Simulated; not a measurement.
Reactions of `C#CN=CO`.

Program: an electronic-structure code. Geometries: PBE0-D4/def2-TZVP. ΔE: electronic, gas phase. CCSD(T)/CBS adds triple-zeta CCSD(T) − MP2 to the extrapolated MP2 energy (def2 sets, frozen cores). This one scheme is used for every species, atoms too. Double bonds are as drawn, so ΔE can hold a change between cis and trans. DFT in def2-TZVPP. No spin–orbit coupling; open shells (•) take unrestricted orbitals. Spin–orbit coupling would lower the free atoms: a little for C, O. Each species was taken in one conformer, which may not be the lowest.

```json
{"reaction": "`C#C/N=C/O` → `C=C1N=C1O`", "CCSD(T)/CBS(def2) (kJ/mol)": "55"}
{"reaction": "`C#C/N=C/O` → `C=C1OC1=N`", "CCSD(T)/CBS(def2) (kJ/mol)": "49"}
{"reaction": "`C#C/N=C/O` → 3 C• + 3 H• + N• + O•", "CCSD(T)/CBS(def2) (kJ/mol)": "?"}
{"reaction": "`C#C/N=C/O` + CH₄ → `C#C/N=C\\C` + H₂O", "CCSD(T)/CBS(def2) (kJ/mol)": "?"}
{"reaction": "`C#C/N=C/O` + silanol → `C#CO[SiH3]` + `N=CO`", "CCSD(T)/CBS(def2) (kJ/mol)": "45"}
{"reaction": "`C#C/N=C/O` → `CC(=O)C#N`", "CCSD(T)/CBS(def2) (kJ/mol)": "?"}
{"reaction": "`C#C/N=C/O` → `C#COC=N`", "CCSD(T)/CBS(def2) (kJ/mol)": "65"}
{"reaction": "`C#C/N=C/O` → `C=C(O)C#N`", "CCSD(T)/CBS(def2) (kJ/mol)": "-113"}
{"reaction": "`C#C/N=C/O` + `N[SiH3]` → `C#CN[SiH3]` + `N=CO`", "CCSD(T)/CBS(def2) (kJ/mol)": "3"}
{"reaction": "`C#C/N=C/O` → `CN=C=C=O`", "CCSD(T)/CBS(def2) (kJ/mol)": "59"}
```

Q: Fill in the missing values. (Estimate.)

A: the program gave: `C#C/N=C/O` → 3 C• + 3 H• + N• + O•: +3486.4 kJ/mol; `C#C/N=C/O` + CH₄ → `C#C/N=C\C` + H₂O: +11.2 kJ/mol; `C#C/N=C/O` → `CC(=O)C#N`: -145.2 kJ/mol.

Largest T1 diagnostic: 0.018, for `CN=C=C=O`.

Wall times of runs on species here (3 to 10 atoms): PBE0-D4/def2-TZVPP single point (15 runs), 0.2 to 4.9 s each on 2 to 4 threads; PBE0-D4/def2-TZVP vibrational analysis (15 runs), 0.8 s to 2.9 min each on 2 to 4 threads, plus one NVIDIA H100 GPU for one of the runs. They ran on various AMD EPYC and Arm Neoverse processors (where recorded). Some hosts and some GPUs were shared with other jobs. The program was a development build.
